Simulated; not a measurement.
Reactions of C2H5ClGeSi (`Cl[SiH2]C#[C][GeH3]`).

Program: an electronic-structure code. Geometries: PBE0-D4/def2-TZVP. ΔE: electronic, gas phase. CCSD(T)/CBS adds triple-zeta CCSD(T) − MP2 to the extrapolated MP2 energy (def2 sets, frozen cores). This one scheme is used for every species, atoms too. For atomizations the MP2-based limit and the directly extrapolated one differ by several kJ/mol either way, and by 10 to 25 for some Ge, Se and Sn compounds, so smaller differences from it don't rank the levels. DFT in def2-TZVPP. Open shells (•) are unrestricted, without spin–orbit coupling. Spin–orbit coupling would lower the free atoms: a little for C, Cl, Si; clearly for Ge. def2 core potentials past Kr. For Ge, Se, Sn outer-core shells are correlated without core-valence functions, so the limit isn't a true one: a few kJ/mol of doubt a bond, and 10 to 20 or more in all where bonds break to atoms. Scalar relativity is left out up to krypton. One conformer a species, not always the lowest.

| reaction | CCSD/CBS(def2) (eV) | r2SCAN-D4 (eV) | PBE-D4 (eV) | CCSD(T)/CBS(def2) (eV) |
| --- | --- | --- | --- | --- |
| `Cl[SiH2]C#[C][GeH3]` + CH₄ → `CC#C[SiH2]Cl` + GeH₄ | 0.40 | 0.31 | 0.27 | 0.41 |
| `Cl[SiH2]C#[C][GeH3]` → `C#[C][GeH3]` + `[SiH]Cl` | 2.40 | 2.60 | 2.36 | 2.43 |
| `Cl[SiH2]C#[C][GeH3]` + `N#[C][SnH2][F]` → `F[SiH2]C#[C][GeH3]` + `N#[C][SnH2][Cl]` | -0.81 | -0.74 | -0.67 | -0.78 |
| `Cl[SiH2]C#[C][GeH3]` + `C=C[SiH](S)Cl` → `C=C[SiH](Cl)S[SiH2]Cl` + `C#[C][GeH3]` | -0.32 | -0.34 | -0.37 | -0.35 |
| `Cl[SiH2]C#[C][GeH3]` + H₂Se → `Cl[SiH2][SeH]` + `C#[C][GeH3]` | -0.23 | -0.20 | -0.22 | -0.22 |
| `Cl[SiH2]C#[C][GeH3]` → 2 C• + Cl• + Ge• + 5 H• + Si• | 35.28 | 35.88 | 36.09 | 35.89 |
| `Cl[SiH2]C#[C][GeH3]` + `O[SiH2]S[SiH](F)F` → `F[SiH](F)S[SiH2]Cl` + `O[SiH2]C#[C][GeH3]` | 0.05 | 0.05 | 0.05 | 0.05 |
| `Cl[SiH2]C#[C][GeH3]` + `F[SiH3]` → `F[SiH2]C#[C][GeH3]` + `[SiH3]Cl` | -0.04 | -0.04 | -0.04 | -0.03 |
| `Cl[SiH2]C#[C][GeH3]` + `C[SiH](N)Cl` → `C[SiH](Cl)N[SiH2]Cl` + `C#[C][GeH3]` | -0.34 | -0.29 | -0.26 | -0.33 |
| `Cl[SiH2]C#[C][GeH3]` + SiH₄ → `[SiH3]C#C[SiH2]Cl` + GeH₄ | -0.17 | -0.22 | -0.21 | -0.17 |

Largest T1 diagnostic: 0.014, for `N#[C][SnH2][F]`.

Wall times of runs on species here (3 to 13 atoms): PBE-D4/def2-TZVPP single point (22 runs), 0.3 to 5.5 s each on 2 to 4 threads, plus one NVIDIA H100 GPU for 2 of the runs; PBE0-D4/def2-TZVP vibrational analysis (18 runs), 1.7 s to 9 min each on 2 to 4 threads, plus one NVIDIA H100 GPU for one of the runs. They ran on various AMD EPYC, Arm Neoverse and Intel Xeon processors (where recorded). Some hosts and some GPUs were shared with other jobs. The program was a development build.
